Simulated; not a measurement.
Reaction (formal exchange of groups at a B–N bond): `BN(C)BC` + `CS[SiH3]` → `CB[SiH2]SC` + `BNC`

Computed with an electronic-structure code on PBE0-D4/def2-TZVP structures; ΔE is electronic, products minus reactants. CBS: MP2 limit from def2 TZ/QZ plus the TZ coupled-cluster correction, frozen cores. Functionals use def2-TZVPP. B3LYP here is the variant with VWN-RPA as its local correlation; programs differ in this. One conformer a species, not always the lowest.

Task: Is it downhill or uphill in electronic energy at CCSD(T)/CBS, and by how much? (Best estimate.)

Result: The calculation gave: Uphill: ΔE = +26.8 kcal/mol.

Task: What do these levels give: PBE0-D4, ωB97X-V, B2PLYP, PBE, r2SCAN, B3LYP, HF/def2-TZVPP, MP2/def2-TZVPP, SCS-MP2/def2-TZVPP, CCSD(T)/def2-TZVPP, MP2/def2-QZVPP, HF/CBS(def2)? (Best estimate.)

Result: The calculation gave: PBE0-D4 24.3, ωB97X-V 25.9, B2PLYP 27.0, PBE 22.8, r2SCAN 25.1, B3LYP 25.6, HF/def2-TZVPP 28.4, MP2/def2-TZVPP 28.8, SCS-MP2/def2-TZVPP 28.6, CCSD(T)/def2-TZVPP 27.1, MP2/def2-QZVPP 28.7, HF/CBS(def2) 28.6 kcal/mol.

Largest T1 diagnostic among the species: 0.012.

From PBE to PBE0 (25 % exact exchange), in def2-TZVPP and without D4, ΔE moves by +1.4 kcal/mol.

Wall times of runs on species here (9 to 14 atoms): PBE0-D4/def2-TZVPP single point (4 runs), 0.85 to 4.8 s each; CCSD(T)/def2-TZVPP single point (4 runs), 10 s to 7.3 min each. They ran on 4 threads of Arm Neoverse V1 or Arm Neoverse V2 (where recorded). Some hosts were shared, so the times are rough. The program was a development build.
